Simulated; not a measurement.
Reading a saddle point

A first-order saddle point of CH₆BF₂N, singlet, PBE0-D4/def2-TZVP, with one imaginary mode of 1468i cm⁻¹:

```xyz
11
angstrom
B 0.6977 -0.3377 -0.0700
C -1.0573 -0.3073 -0.6493
F 1.4529 -0.0357 -1.1566
F 0.8816 -1.5584 0.4941
H -0.4521 0.4963 0.3013
N 0.6491 0.8138 0.9753
H -1.4120 0.5183 -1.2709
H -1.8546 -0.6616 0.0082
H -0.8134 -1.1299 -1.3237
H 1.1611 1.6531 0.7473
H 0.7468 0.5490 1.9443
```

Program: an electronic-structure code. Basis: def2-TZVPP and def2-QZVPP. Cores are frozen in the correlated methods. Extrapolation: Hartree–Fock as exp(−7.88 √X), correlation as X^−2.97.

Q: Which contacts change along the imaginary mode, and what lies on either side? (A judgement: the text doesn't fix the answer.)

A: The calculation gives: The step is CH₃BF₂ ([CH3][B]([F])[F]) + NH₃ → BNH₂F₂ ([NH2][B]([F])[F]) + CH₄, with the molecules in contact on both sides. Shortening one way: B1–N6, C2–H5; lengthening the same way: B1–C2, H5–N6.
```
 pair  one side (Å)  saddle (Å)  other side (Å)
B1–N6          1.69        1.56            1.39
C2–H5          2.90        1.38            1.09
B1–C2          1.59        1.85            3.53
H5–N6          1.01        1.33            3.14
```

Q: Which side is lower, and how far does the saddle lie above each? (To be estimated.)

A: By the calculation: The side with B1–N6, C2–H5 short is lower by 42.5 kJ/mol; the saddle lies 241.4 kJ/mol above it and 198.9 kJ/mol above the other (CCSD(T) at an estimated basis limit (MP2 extrapolated from triple and quadruple zeta, plus CCSD(T) − MP2 in triple zeta); electronic energies).

The T1 diagnostic stays at or below 0.011. The end structure is not quite a true minimum (one mode of 44i cm⁻¹).

The step is the kind of exchange with an N–H group that builds nitride films in atomic layer and chemical vapour deposition.

Labels in which every atom is bracketed show which atoms are joined, not bond orders.

For scale, one of the runs: CCSD(T)/def2-TZVPP, 239 basis functions, launched by `dft run in.yaml --threads 4 --pin off --events-out ev --progress --plain --max-ram 9574MiB`. The run took 4.7 min on 4 CPU threads of an AMD EPYC (shared host), with 5 GiB of host memory at its peak.
